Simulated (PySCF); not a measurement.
C₃H₆OSi, SMILES C1=C[SiH2]CO1. Heavy atoms are numbered as in [CH:1]1=[CH:2][SiH2:3][CH2:4][O:5]1. Hydrogens are named by the atom that carries them.

Geometry: PBE0-D3(BJ)/def2-SVP. This is a generated structure with no PubChem entry under its InChIKey; it may be hypothetical. The values are those of a single conformer.

These are CAM-B3LYP/def2-TZVP (PySCF) values and carry that method's errors.

ESP charges are fitted to the potential on shells at 1.4 to 2.0 van der Waals radii. Atomic charges (e), one atom of each kind:

| atom | IAO | ESP fit | meta-Löwdin |
|---|---|---|---|
| C1 (CH) | 0.11 | 0.16 | 0.14 |
| C2 (CH) | -0.57 | -0.54 | -0.49 |
| Si3 (SiH2) | … | 0.56 | 0.63 |
| C4 (CH2) | -0.34 | -0.15 | -0.24 |
| O5 | -0.34 | -0.27 | -0.33 |
| H on C1 | … | 0.12 | 0.13 |
| H on C2 | 0.16 | 0.19 | 0.13 |
| H on Si3 | … | -0.14 | -0.11 |
| H on C4 | … | 0.10 | 0.13 |

Problem. Complete the blanks. (The exact figures need the calculation; the answer reports its results.)

Solution. 
- Si3 (SiH2), IAO: 0.79
- H on C1, IAO: 0.16
- H on Si3, IAO: -0.14
- H on C4, IAO: 0.15

Computed Mayer and Wiberg (Löwdin basis) orders of the bonds:
```json
[
 {"bond": "C1–C2", "Mayer": "1.76", "Wiberg": "2.00"},
 {"bond": "C2–Si3", "Mayer": "1.01", "Wiberg": "1.16"},
 {"bond": "Si3–C4", "Mayer": "0.96", "Wiberg": "1.07"},
 {"bond": "C1–O5", "Mayer": "1.14", "Wiberg": "1.68"},
 {"bond": "C4–O5", "Mayer": "0.89", "Wiberg": "1.36"}
]
```
